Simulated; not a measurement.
All-electron atom: Lr24+ in [Xe] 4f14 5d10 5f1. Method: Dirac Kohn-Sham, PBE, spin-unpolarised, spherical densities, finite nucleus; open shells fill j = l - 1/2 first; Fermi nuclear charge, rms radius 5.95 fm (estimated from 0.836 A^(1/3) + 0.57 fm); computed with a radial shooting solver on a logarithmic mesh with Libxc functionals.

Spin-orbit splittings of the eigenvalues, e(l+1/2) - e(l-1/2), with zeta = 2 splitting/(2l+1) and mean radii in bohr:

2p: occ. 6; splitting (eV) 6830; zeta (eV) 4553; <r> j=l-1/2 0.03733; <r> j=l+1/2 0.04918
3p: occ. 6; splitting (eV) 1620; zeta (eV) 1080; <r> j=l-1/2 0.1149; <r> j=l+1/2 0.1360
3d: occ. 10; splitting (eV) 303.6; zeta (eV) 121.4; <r> j=l-1/2 0.1165; <r> j=l+1/2 0.1225
4p: occ. 6; splitting (eV) 448.7; zeta (eV) 299.1; <r> j=l-1/2 0.2613; <r> j=l+1/2 0.3007
4d: occ. 10; splitting (eV) 78.50; zeta (eV) 31.40; <r> j=l-1/2 0.2932; <r> j=l+1/2 0.3042
4f: occ. 14; splitting (eV) 22.39; zeta (eV) 6.397; <r> j=l-1/2 0.2846; <r> j=l+1/2 0.2897
5p: occ. 6; splitting (eV) 128.9; zeta (eV) 85.91; <r> j=l-1/2 0.5348; <r> j=l+1/2 0.6037
5d: occ. 10; splitting (eV) 21.09; zeta (eV) 8.434; <r> j=l-1/2 0.6337; <r> j=l+1/2 0.6525
5f: occ. 1; splitting (eV) 5.111; zeta (eV) 1.460; <r> j=l-1/2 0.7110; <r> j=l+1/2 0.7193

Time and hardware: the run behind this took 0.18 s (wall time) on one thread (processor not recorded).
